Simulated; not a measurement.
Reaction (ligand exchange at the Si–S bond): `CO[SiH2]S[SiH](F)F` + `CCO` → `CCO[SiH2]OC` + `F[SiH](F)S`

Gas-phase electronic energies from the program, PBE0-D4/def2-TZVP geometries. CCSD(T)/CBS is the MP2 limit (def2-TZVPP, def2-QZVPP) plus CCSD(T) − MP2 in def2-TZVPP, frozen cores. Functionals use def2-TZVPP. Each species was taken in one conformer, which may not be the lowest.

`CO[SiH2]S[SiH](F)F`:

```xyz
13

C     0.980    0.504    1.613
O     0.129   -0.421    0.967
Si   -1.430   -0.148    0.550
S    -1.704   -0.934   -1.421
Si    0.256   -0.531   -2.083
F     0.686    0.957   -1.731
F     0.225   -0.645   -3.664
H     0.733    1.535    1.343
H     2.006    0.299    1.304
H     0.910    0.393    2.699
H    -2.387   -0.877    1.414
H    -1.696    1.312    0.592
H     1.292   -1.443   -1.583
```

`CCO`:

Cartesian coordinates in Å:
```
C 0.659 0.220 0.593
C -0.563 -0.362 -0.085
O -0.976 0.388 -1.209
H 0.919 -0.356 1.485
H 0.478 1.255 0.890
H 1.525 0.203 -0.076
H -1.414 -0.355 0.599
H -0.380 -1.410 -0.362
H -0.248 0.417 -1.835
```

`CCO[SiH2]OC`:

```xyz
16

C    -0.434   -2.693    0.307
C    -0.708   -1.265   -0.090
O     0.520   -0.580   -0.267
Si    0.667    0.814   -1.110
O    -0.083    2.088   -0.408
C     0.319    2.643    0.824
H     0.145   -2.728    1.232
H    -1.373   -3.231    0.465
H     0.133   -3.207   -0.471
H    -1.298   -0.759    0.684
H    -1.295   -1.233   -1.018
H     0.017    0.690   -2.436
H     2.129    1.052   -1.180
H     0.017    2.007    1.662
H    -0.161    3.617    0.935
H     1.405    2.784    0.869
```

`F[SiH](F)S`:

```xyz
6

F     0.680   -0.150   -1.552
Si   -0.202   -0.387   -0.256
F     0.566   -1.498    0.574
S    -0.421    1.386    0.856
H    -1.529   -0.887   -0.644
H     0.906    1.536    1.023
```

```json
{"level": "r2SCAN", "ΔE (kJ/mol)": "-37.9"}
{"level": "HF/def2-QZVPP", "ΔE (kJ/mol)": "-61.3"}
```

Question: What does CCSD(T)/CBS give? (An estimate is asked.)

Answer: the program gave: -40.3 kJ/mol. The listed levels differ from it by 2.4, -21.0 kJ/mol.

Largest T1 diagnostic among the species: 0.012.

In def2-TZVPP, CCSD(T) changes the Hartree–Fock value by +15.7 kJ/mol (the triples alone add +3.2 kJ/mol) and MP2 changes it by +18.9 kJ/mol. The D4 term adds +8.6 kJ/mol with B3LYP and +4.5 kJ/mol with PBE0; it sums over pairs of atoms, weighted by their polarisabilities, and B3LYP, whose exchange is more repulsive, gets the larger term.

B3LYP here is the variant with VWN-RPA as its local correlation; programs differ in this.

CCSD(T)/CBS has its own doubt, a few kJ/mol and more with outer-core shells, so smaller differences from it don't rank the levels.

Wall times of runs on species here (6 to 16 atoms): PBE0-D4/def2-TZVPP single point (4 runs), 2.2 to 4 s each on 2 to 3 threads, plus one NVIDIA H100 GPU for 2 of the runs; MP2/def2-QZVPP single point (4 runs), 4 to 17 s each on 2 to 3 threads, plus one NVIDIA H100 GPU for 2 of the runs; CCSD(T)/def2-TZVPP single point (4 runs), 12 to 34 s each on 2 to 3 threads, plus one NVIDIA H100 GPU for 2 of the runs; PBE0-D4/def2-TZVP relaxation (4 runs), 14 to 42 s each on 2 to 3 threads, plus one NVIDIA H100 GPU for 2 of the runs; PBE0-D4/def2-TZVP vibrational analysis (3 runs), 63 to 78 s each on 2 to 3 threads, plus one NVIDIA H100 GPU for one of the runs. The processor was AMD EPYC 7R13 (where recorded). Some hosts and some GPUs were shared, so the times are rough. The program was a development build.
